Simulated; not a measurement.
Program: an electronic-structure code.

Input:

```yaml
crystal:
  periodic: [false, false, false]
  atoms:
    - { symbol: C, position_ang: [-1.342549, 1.530028, -0.649652] }
    - { symbol: C, position_ang: [-0.431971, 0.939804, 0.191763] }
    - { symbol: B, position_ang: [0.143072, -0.414869, -0.155309] }
    - { symbol: Si, position_ang: [1.450283, -1.617964, 0.732686] }
    - { symbol: H, position_ang: [-1.6701, 1.039479, -1.580878] }
    - { symbol: H, position_ang: [-1.78409, 2.517055, -0.431145] }
    - { symbol: H, position_ang: [-0.147555, 1.484797, 1.106552] }
    - { symbol: H, position_ang: [-0.164776, -1.033163, -1.170591] }
    - { symbol: H, position_ang: [2.899605, -1.671115, 0.362394] }
    - { symbol: H, position_ang: [1.048082, -2.774042, 1.594171] }
total_charge: 1
basis:
  gaussian: { orbitals: def2-SVP }
hamiltonian:
  xc: blyp
  dispersion: d4
neb:
  order_check: false
  images: 5
  f_tol: 0.05
  max_iterations: 8
  final_atoms:
    - { symbol: C, position: [-1.10316741, 1.12630792, -0.11189572] }
    - { symbol: C, position: [0.06155731, 0.7810907, 0.50983838] }
    - { symbol: B, position: [-0.35615603, 0.2840565, -1.07712784] }
    - { symbol: Si, position: [0.63195124, -1.13621128, 0.41847884] }
    - { symbol: H, position: [-0.31250342, -1.54451878, -0.70820535] }
    - { symbol: H, position: [-1.79154801, 1.97663835, 0.00177818] }
    - { symbol: H, position: [0.65143027, 1.32882901, 1.27409297] }
    - { symbol: H, position: [0.09885291, 0.08108389, -2.15782808] }
    - { symbol: H, position: [2.08037679, -1.30135041, 0.14312386] }
    - { symbol: H, position: [0.03920737, -1.5959159, 1.70773576] }
  initial_path: idpp
```

Command:

```bash
$ dft run input.yaml --threads 2 --pin off --max-ram 3072MiB --backend cpu --events-out ev --progress --plain --runs-dir out
```

Question: Does this input run?

Answer: The input was rejected before any iteration.

```
Error: 10 input errors — fix all and re-run
  1. invalid value for `neb.final_atoms`: atom 0 takes position alone, and under basis.gaussian position_ang alone
  2. invalid value for `neb.final_atoms`: atom 1 takes position alone, and under basis.gaussian position_ang alone
  3. invalid value for `neb.final_atoms`: atom 2 takes position alone, and under basis.gaussian position_ang alone
  4. invalid value for `neb.final_atoms`: atom 3 takes position alone, and under basis.gaussian position_ang alone
  5. invalid value for `neb.final_atoms`: atom 4 takes position alone, and under basis.gaussian position_ang alone
  6. invalid value for `neb.final_atoms`: atom 5 takes position alone, and under basis.gaussian position_ang alone
  7. invalid value for `neb.final_atoms`: atom 6 takes position alone, and under basis.gaussian position_ang alone
  8. invalid value for `neb.final_atoms`: atom 7 takes position alone, and under basis.gaussian position_ang alone
  9. invalid value for `neb.final_atoms`: atom 8 takes position alone, and under basis.gaussian position_ang alone
 10. invalid value for `neb.final_atoms`: atom 9 takes position alone, and under basis.gaussian position_ang alone
```

The BLYP-D4/def2-SVP path search behind this (10 atoms in its input) lasted 0.02 s of wall time on 2 threads of Arm Neoverse V2. The host was shared, so the time is rough. The program was a development build.
